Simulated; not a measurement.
`[AlH2][N]([SiH3])[SiH3]` + `OCS[SiH3]` → `[AlH2][O]CS[SiH3]` + `[SiH3]N[SiH3]`  (ligand exchange at the Al–N bond)

Calculated with an electronic-structure code (gas phase, PBE0-D4/def2-TZVP geometries, no zero-point term in ΔE). CBS: MP2 limit from def2 TZ/QZ plus the TZ coupled-cluster correction, frozen cores. This one scheme is used for every species. DFT in def2-TZVPP. One conformer a species, not always the lowest. Close contacts that the SMILES don't draw, and that count in the energies: S···Al 2.50 Å in `[AlH2][O]CS[SiH3]`.

```
             level  ΔE (kJ/mol)
           ωB97X-V        -55.0
     HF/def2-TZVPP        -49.2
    MP2/def2-TZVPP        -53.1
CCSD(T)/def2-TZVPP        -51.2
     HF/def2-QZVPP        -48.9
    MP2/def2-QZVPP        -53.5
     MP2/CBS(def2)        -54.0
    CCSD/CBS(def2)        -50.9
```

(1) What does CCSD(T)/CBS give? (Best estimate.)

Largest T1 diagnostic among the species: 0.013.

## Answers

(1) The program gave: -52.2 kJ/mol. The listed levels differ from it by -2.8, 3.0, -0.9, 1.0, 3.3, -1.3, -1.8, 1.3 kJ/mol.

CCSD(T)/CBS has its own doubt, a few kJ/mol and more with outer-core shells, so smaller differences from it don't rank the levels.

Wall times of runs on species here (10 to 12 atoms): PBE0-D4/def2-TZVPP single point (4 runs), 1.9 to 4.9 s each; PBE0-D4/def2-TZVP vibrational analysis (3 runs), 86 s to 3 min each. They ran on 2 to 4 threads of Arm Neoverse V1 or Intel Xeon 6975P-C (where recorded). Some hosts were shared, and the program was a development build.
